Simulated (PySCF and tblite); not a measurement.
Values are calculated unless marked as measured or tabulated.
System: C₅H₁₀NS (charge -1), numbered as in [S-:1][CH2:2][C@H:3]1[CH2:4][CH2:5][NH:6][CH2:7]1.

Motion: pyramidal inversion at N6. GFN2-xTB gives an electronic barrier of 8.3 kcal/mol and a reaction energy of 1.0 kcal/mol.

The ion is treated without a counter-ion.

(1) What does PBE0/pcSseg-1 + D3(BJ) give on GFN2-xTB geometries?

Programs: tblite and PySCF.

Answers

(1) A barrier of 6.5 kcal/mol, 1.9 below the tight-binding barrier (from unrounded values), a reaction energy of 1.7 kcal/mol and, with GFN2-xTB thermal terms, ΔG‡(298 K) = 4.7 kcal/mol and k = 2.3×10⁹ s⁻¹ (1 equivalent path).

Cost: the calculation behind this (17 atoms in its input) took 1.7 min on one thread of Intel Xeon Platinum 8375C, with a peak memory of 0.83 GiB. The host was shared with other jobs.
